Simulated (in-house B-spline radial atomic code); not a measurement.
The outermost shell (largest non-relativistic mean radius) with and without relativity; Dirac values are averaged over j. Computed with an all-electron radial atomic-structure program (B-spline basis): non-relativistic Hartree-Fock and Dirac-Hartree-Fock, averages of the configuration (point nuclei without relativity, finite nuclei with it).

For ions that NIST doesn't list, the configuration is carried over from the isoelectronic series.

```json
{"ion": "He+", "configuration": "1s1", "outermost shell": "1s", "radius non-relativistic (bohr)": "0.75", "radius Dirac (bohr)": "0.74995", "radius change (%)": "-0.0071", "level non-relativistic (eV)": "-54.423", "level Dirac (eV)": "-54.426", "spin-orbit splitting (eV)": "-"}
{"ion": "Be+", "configuration": "[He] 2s1", "outermost shell": "2s", "radius non-relativistic (bohr)": "2.28", "radius Dirac (bohr)": "2.2796", "radius change (%)": "-0.019481", "level non-relativistic (eV)": "-18.127", "level Dirac (eV)": "-18.13", "spin-orbit splitting (eV)": "-"}
{"ion": "B+", "configuration": "[He] 2s2", "outermost shell": "2s", "radius non-relativistic (bohr)": "1.7982", "radius Dirac (bohr)": "1.7976", "radius change (%)": "-0.031842", "level non-relativistic (eV)": "-23.778", "level Dirac (eV)": "-23.785", "spin-orbit splitting (eV)": "-"}
{"ion": "Ga+", "configuration": "[Ar] 3d10 4s2", "outermost shell": "4s", "radius non-relativistic (bohr)": "2.3455", "radius Dirac (bohr)": "2.3104", "radius change (%)": "-1.4967", "level non-relativistic (eV)": "-18.723", "level Dirac (eV)": "-19.038", "spin-orbit splitting (eV)": "-"}
{"ion": "Mo+", "configuration": "[Kr] 4d5", "outermost shell": "4d", "radius non-relativistic (bohr)": "1.844", "radius Dirac (bohr)": "1.8669", "radius change (%)": "1.2415", "level non-relativistic (eV)": "-15.229", "level Dirac (eV)": "-14.958", "spin-orbit splitting (eV)": "0.2071"}
{"ion": "Xe+", "configuration": "[Kr] 4d10 5s2 5p5", "outermost shell": "5p", "radius non-relativistic (bohr)": "2.2217", "radius Dirac (bohr)": "2.1975", "radius change (%)": "-1.089", "level non-relativistic (eV)": "-21.395", "level Dirac (eV)": "-21.484", "spin-orbit splitting (eV)": "1.5081"}
{"ion": "Nd+", "configuration": "[Xe] 4f4 6s1", "outermost shell": "6s", "radius non-relativistic (bohr)": "4.4474", "radius Dirac (bohr)": "4.2524", "radius change (%)": "-4.3836", "level non-relativistic (eV)": "-9.578", "level Dirac (eV)": "-10.023", "spin-orbit splitting (eV)": "-"}
{"ion": "Pm+", "configuration": "[Xe] 4f5 6s1", "outermost shell": "6s", "radius non-relativistic (bohr)": "4.3973", "radius Dirac (bohr)": "4.1949", "radius change (%)": "-4.603", "level non-relativistic (eV)": "-9.685", "level Dirac (eV)": "-10.159", "spin-orbit splitting (eV)": "-"}
{"ion": "Re+", "configuration": "[Xe] 4f14 5d5 6s1", "outermost shell": "6s", "radius non-relativistic (bohr)": "3.3402", "radius Dirac (bohr)": "3.0057", "radius change (%)": "-10.015", "level non-relativistic (eV)": "-13.056", "level Dirac (eV)": "-14.88", "spin-orbit splitting (eV)": "-"}
{"ion": "At+", "configuration": "[Xe] 4f14 5d10 6s2 6p4", "outermost shell": "6p", "radius non-relativistic (bohr)": "2.5585", "radius Dirac (bohr)": "2.4749", "radius change (%)": "-3.2704", "level non-relativistic (eV)": "-18.215", "level Dirac (eV)": "-18.592", "spin-orbit splitting (eV)": "3.6792"}
{"ion": "Ac+", "configuration": "[Rn] 7s2", "outermost shell": "7s", "radius non-relativistic (bohr)": "4.521", "radius Dirac (bohr)": "4.1095", "radius change (%)": "-9.1009", "level non-relativistic (eV)": "-9.679", "level Dirac (eV)": "-10.698", "spin-orbit splitting (eV)": "-"}
{"ion": "Cf+", "configuration": "[Rn] 5f10 7s1", "outermost shell": "7s", "radius non-relativistic (bohr)": "4.4677", "radius Dirac (bohr)": "3.7971", "radius change (%)": "-15.01", "level non-relativistic (eV)": "-9.553", "level Dirac (eV)": "-11.321", "spin-orbit splitting (eV)": "-"}
{"ion": "Ds+", "configuration": "[Rn] 5f14 6d7 7s2", "outermost shell": "7s", "radius non-relativistic (bohr)": "3.264", "radius Dirac (bohr)": "2.499", "radius change (%)": "-23.438", "level non-relativistic (eV)": "-13.720", "level Dirac (eV)": "-19.799", "spin-orbit splitting (eV)": "-"}
```

Timing: 26 timed runs behind this took 0.02 to 2.4 s of wall time each (median 0.21 s), on one thread (processor not recorded).
